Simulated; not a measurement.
Reactions of CH₃F₂OSc, SMILES `C[O][Sc]([F])[F]`.

Isolated molecules relaxed with PBE0-D4/def2-TZVP; ΔE leaves out vibrations. CCSD(T)/CBS is the MP2 limit (def2-TZVPP, def2-QZVPP) plus CCSD(T) − MP2 in def2-TZVPP, frozen cores. This one scheme is used for every species. Functionals use def2-TZVPP. B3LYP here is the variant with VWN-RPA as its local correlation; programs differ in this. For Ge, Sc, Se outer-core shells are correlated without core-valence functions, which leaves a few kJ/mol of doubt a bond. Scalar relativity is left out up to krypton. One conformer a species, not always the lowest.

```csv
reaction,B3LYP-D4 (kJ/mol)
`C[O][Sc]([F])[F]` + `N#[C][GeH]([F])[F]` → `[F][Sc]([F])[F]` + `C[O][GeH]([F])[C]#N`,-22
`C[O][Sc]([F])[F]` + `[SiH3]BCl` → `[F][Sc]([F])[Cl]` + `COB[SiH3]`,-87
`C[O][Sc]([F])[F]` + `C#CC` → `[CH3][Sc]([F])[F]` + `C#COC`,260
`C[O][Sc]([F])[F]` + `C[Se]C=N` → `C/N=C\[Se]C` + `[OH][Sc]([F])[F]`,-36
`C[O][Sc]([F])[F]` + `FCN[SiH3]` → `CN([SiH3])CF` + `[OH][Sc]([F])[F]`,-15
`C[O][Sc]([F])[F]` + `C[SiH](O)O[SiH3]` → `[F][Sc]([F])[O][SiH3]` + `CO[SiH](C)O`,7
```

Question: Give the CCSD(T)/CBS values in the same order. (Best estimate.)

Answer: the program gave: -20, -84, 265, -42, -20, 2 kJ/mol.

Largest T1 diagnostic: 0.017, for `[F][Sc]([F])[F]`.

Wall-clock times of runs on species here: CCSD(T)/def2-TZVPP single point (18 runs), 2.2 s to 4.8 min each. They ran on 2 to 4 threads of various AMD EPYC, Arm Neoverse and Intel Xeon processors (where recorded), plus one NVIDIA H100 GPU for 4 of the runs. Some shared hosts and GPUs; development build.
